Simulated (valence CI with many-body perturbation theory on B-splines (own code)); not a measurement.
# Md⁶⁸⁺: electric-dipole lines

Method: valence CI with perturbative core correlation (CI+MBPT): five valence electrons over a frozen Dirac-Fock core [Ar] 3d10, a basis of 9 s, 9 p, 8 d, 6 f, 3 g, 1 h functions for each j, with the one-electron correlation potential Σ1 (screened to all orders), the two-electron term Σ2, the three-electron term Σ3, Breit, model QED; selected single and double excitations, second order for the rest (own B-spline code, finite nucleus).

No measured spectrum was set against this ion. As an estimate, large intervals hold to a few tenths of a per cent, small ones and those within an open d or f shell to about a per cent. Among the levels kept, up to 540 cm⁻¹ of a level comes from second order outside the variational space, and about a tenth of that is noise between levels of different J, which matters for small intervals.

Lines 51 to 100 of 227 in falling wavelength, among levels below 86.243 Ry, chosen from the strongest by gf and those to the six lowest levels. Wavelengths and rates use the calculated energies. Electric multipoles are in the length gauge, E1 and E2 with the static RPA response of the core. Weak lines are less certain than strong ones. Lines between different terms over intervals too small for the method are left out, as are lines whose strength nearly cancels. Where a level lies close to another of its J and parity, the split of strength between their lines is uncertain. The highest levels of a list are the least certain.

Levels are named by their leading jj configuration (3d3/2^4 stands for four electrons in 3d with j = 3/2), which in mixed levels can hold well under half, so a name can repeat and another be missing. Letters in brackets count levels of one name in rising energy.

```tsv
λ vac (Å)	Upper	Lower	A (s⁻¹)	S (a.u.)
54.26	(4s 4p1/2^2 4p3/2 4d3/2) J=3/2 [a]	(4s 4p1/2^2 4p3/2^2) J=1/2	1.54e+10	4.85e-03
54.10	(4s^2 4p1/2 4d3/2^2) J=5/2	(4s^2 4p1/2 4p3/2 4d3/2) J=5/2 [b]	1.78e+10	8.34e-03
53.25	(4s^2 4p1/2 4d3/2 4d5/2) J=7/2	(4s^2 4p1/2 4p3/2 4d5/2) J=7/2 [b]	8.76e+09	5.22e-03
52.65	(4s^2 4p1/2 4p3/2 4d3/2) J=3/2 [a]	(4s^2 4p1/2 4p3/2^2) J=1/2	1.42e+10	4.08e-03
52.64	(4s^2 4p1/2 4p3/2 4d3/2) J=1/2 [a]	(4s^2 4p1/2 4p3/2^2) J=1/2	1.36e+10	1.96e-03
52.64	(4s^2 4p1/2 4d3/2 4d5/2) J=5/2	(4s^2 4p1/2 4p3/2 4d5/2) J=7/2 [b]	1.06e+10	4.56e-03
51.02	(4s^2 4p1/2 4d3/2 4d5/2) J=3/2 [a]	(4s^2 4p1/2 4p3/2 4d5/2) J=5/2 [b]	1.83e+10	4.80e-03
50.63	(4s^2 4p1/2 4p3/2 4d3/2) J=5/2 [a]	(4s^2 4p1/2 4p3/2^2) J=5/2	3.36e+10	1.29e-02
50.31	(4s^2 4p1/2 4p3/2 4d3/2) J=3/2 [a]	(4s^2 4p1/2 4p3/2^2) J=5/2	3.60e+10	9.04e-03
49.84	(4s 4p1/2^2 4p3/2 4d3/2) J=3/2 [b]	(4s 4p1/2^2 4p3/2^2) J=3/2	4.81e+10	1.17e-02
49.64	(4s^2 4p1/2 4d3/2 4d5/2) J=7/2	(4s^2 4p1/2 4p3/2 4d5/2) J=5/2 [a]	1.71e+10	8.28e-03
49.48	(4s 4p1/2^2 4p3/2 4d3/2) J=3/2 [b]	(4s 4p1/2^2 4p3/2^2) J=1/2	1.78e+10	4.26e-03
49.28	(4s 4p1/2^2 4p3/2 4d3/2) J=5/2 [a]	(4s 4p1/2^2 4p3/2^2) J=5/2	3.03e+10	1.07e-02
49.11	(4s 4p1/2^2 4p3/2 4d3/2) J=3/2 [a]	(4s 4p1/2^2 4p3/2^2) J=5/2	6.29e+10	1.47e-02
49.05	(4s^2 4p1/2 4p3/2 4d3/2) J=5/2 [a]	(4s^2 4p1/2 4p3/2^2) J=3/2	3.45e+07	1.20e-05
48.99	(4s^2 4p1/2 4d3/2^2) J=1/2	(4s^2 4p1/2 4p3/2 4d3/2) J=1/2 [b]	4.14e+10	4.81e-03
48.90	(4s^2 4p1/2 4p3/2 4d3/2) J=7/2	(4s^2 4p1/2 4p3/2^2) J=5/2	9.65e+09	4.46e-03
48.75	(4s^2 4p1/2 4p3/2 4d3/2) J=3/2 [a]	(4s^2 4p1/2 4p3/2^2) J=3/2	2.02e+10	4.63e-03
48.75	(4s^2 4p1/2 4p3/2 4d3/2) J=1/2 [a]	(4s^2 4p1/2 4p3/2^2) J=3/2	2.44e+10	2.79e-03
48.69	(4s^2 4p1/2 4d3/2 4d5/2) J=7/2	(4s^2 4p1/2 4p3/2 4d5/2) J=9/2	1.62e+10	7.40e-03
48.67	(4s^2 4p1/2^2 4d3/2) J=3/2	(4s^2 4p1/2^2 4p3/2) J=3/2	5.85e+10	1.33e-02
48.55	(4s^2 4p1/2 4p3/2^2) J=3/2	(4s^2 4p1/2^2 4d3/2) J=3/2	3.68e+04	8.32e-09
48.17	(4s 4p1/2^2 4p3/2 4d3/2) J=1/2 [b]	(4s 4p1/2^2 4p3/2^2) J=3/2	4.65e+10	5.13e-03
47.97	(4s^2 4p1/2 4d3/2 4d5/2) J=9/2	(4s^2 4p1/2 4p3/2 4d5/2) J=9/2	5.87e+10	3.20e-02
47.92	(4s^2 4p1/2 4p3/2 4f5/2) J=7/2 [a]	(4s^2 4p1/2 4p3/2 4d5/2) J=7/2 [b]	1.37e+10	5.96e-03
47.78	(4s^2 4p1/2 4d3/2^2) J=5/2	(4s^2 4p1/2 4p3/2 4d3/2) J=3/2 [a]	2.51e+10	8.11e-03
47.65	(4s 4p1/2^2 4p3/2 4d3/2) J=7/2	(4s 4p1/2^2 4p3/2^2) J=5/2	1.42e+10	6.08e-03
47.49	(4s^2 4p1/2 4d3/2^2) J=5/2	(4s^2 4p1/2 4p3/2 4d3/2) J=5/2 [a]	3.29e+10	1.05e-02
47.22	(4s^2 4p1/2 4d3/2 4d5/2) J=1/2	(4s^2 4p1/2 4p3/2 4d5/2) J=3/2 [a]	3.71e+10	3.86e-03
47.10	(4s^2 4p1/2 4p3/2^2) J=5/2	(4s^2 4p1/2^2 4d3/2) J=3/2	5.58e+06	1.73e-06
46.97	(4s^2 4p1/2 4d3/2 4d5/2) J=7/2	(4s^2 4p1/2 4p3/2 4d5/2) J=7/2 [a]	1.11e+10	4.55e-03
46.92	(4s^2 4p1/2 4d3/2^2) J=3/2	(4s^2 4p1/2 4p3/2 4d3/2) J=5/2 [b]	2.84e+10	5.79e-03
45.98	(4s^2 4p1/2 4p3/2 4d3/2) J=3/2 [b]	(4s^2 4p1/2 4p3/2^2) J=1/2	9.44e+09	1.81e-03
45.80	(4s^2 4p1/2 4p3/2 4d3/2) J=1/2 [b]	(4s^2 4p1/2 4p3/2^2) J=1/2	2.56e+09	2.42e-04
45.22	(4s^2 4p1/2 4p3/2^2) J=1/2	(4s^2 4p1/2^2 4d3/2) J=3/2	3.33e+05	3.04e-08
45.16	(4s 4p1/2^2 4p3/2 4d3/2) J=3/2 [b]	(4s 4p1/2^2 4p3/2^2) J=5/2	1.95e+10	3.55e-03
44.93	(4s^2 4p1/2^2 4f5/2) J=5/2	(4s^2 4p1/2^2 4d5/2) J=5/2	2.28e+10	6.13e-03
44.80	(4s^2 4p1/2 4p3/2 4d3/2) J=5/2 [b]	(4s^2 4p1/2 4p3/2^2) J=5/2	7.23e+09	1.93e-03
44.19	(4s^2 4p1/2 4p3/2 4d3/2) J=3/2 [b]	(4s^2 4p1/2 4p3/2^2) J=5/2	6.66e+09	1.13e-03
43.56	(4s^2 4p1/2 4p3/2 4d3/2) J=5/2 [b]	(4s^2 4p1/2 4p3/2^2) J=3/2	6.11e+09	1.50e-03
43.00	(4s^2 4p1/2 4d3/2^2) J=1/2	(4s^2 4p1/2 4p3/2 4d3/2) J=3/2 [a]	4.08e+10	3.20e-03
42.98	(4s^2 4p1/2 4p3/2 4d3/2) J=3/2 [b]	(4s^2 4p1/2 4p3/2^2) J=3/2	2.56e+09	4.01e-04
42.93	(4s^2 4p1/2 4d3/2 4d5/2) J=3/2 [b]	(4s^2 4p1/2 4p3/2 4d5/2) J=5/2 [a]	2.01e+10	3.14e-03
42.82	(4s^2 4p1/2 4p3/2 4d3/2) J=1/2 [b]	(4s^2 4p1/2 4p3/2^2) J=3/2	4.68e+10	3.62e-03
42.77	(4s^2 4p1/2 4p3/2 4f5/2) J=7/2 [a]	(4s^2 4p1/2 4p3/2 4d5/2) J=7/2 [a]	1.38e+10	4.26e-03
42.62	(4s^2 4p1/2 4p3/2 4f5/2) J=7/2 [b]	(4s^2 4p1/2 4p3/2 4d5/2) J=7/2 [a]	1.79e+10	5.48e-03
39.83	(4s^2 4p1/2^2 4f7/2) J=7/2	(4s^2 4p1/2^2 4d5/2) J=5/2	5.13e+11	1.28e-01
35.95	(4s^2 4p1/2 4d3/2^2) J=3/2	(4s 4p1/2^2 4p3/2^2) J=3/2	5.19e+10	4.76e-03
35.80	(4s^2 4p1/2 4p3/2 4d5/2) J=7/2 [a]	(4s^2 4p1/2 4p3/2^2) J=5/2	2.89e+09	5.23e-04
35.78	(4s^2 4p1/2 4p3/2 4d5/2) J=3/2 [a]	(4s^2 4p1/2 4p3/2^2) J=1/2	7.53e+09	6.81e-04
```

Cost: the run behind this took 3.8 min (wall time) on one thread of Intel Xeon Platinum 8488C (Sapphire Rapids). The host was shared, so the time is rough.
